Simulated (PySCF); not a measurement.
PySCF was given this input:
```python
from pyscf import gto, scf

mol = gto.Mole()
mol.atom = '''
    C    -1.02179729    0.00441857   -0.05802083
    Cl    0.54796997   -0.00236959    0.03111544
    H    -1.58802518    0.94412265   -0.09525762
    H    -1.59668052   -0.93035099   -0.08557986
'''
mol.basis = '6-311g**'
mol.charge = 1
mol.verbose = 4
mol.build()

mf = scf.RHF(mol)
mf.kernel()
```

What nuclear repulsion energy does HF/6-311G** in PySCF give?

48.0860 Eh

Predict the HOMO-LUMO gap from HF/6-311G**.

13.39 eV

Predict the total energy from HF/6-311G**.

-498.1843 Eh

What number of basis functions does HF/6-311G** give?

56
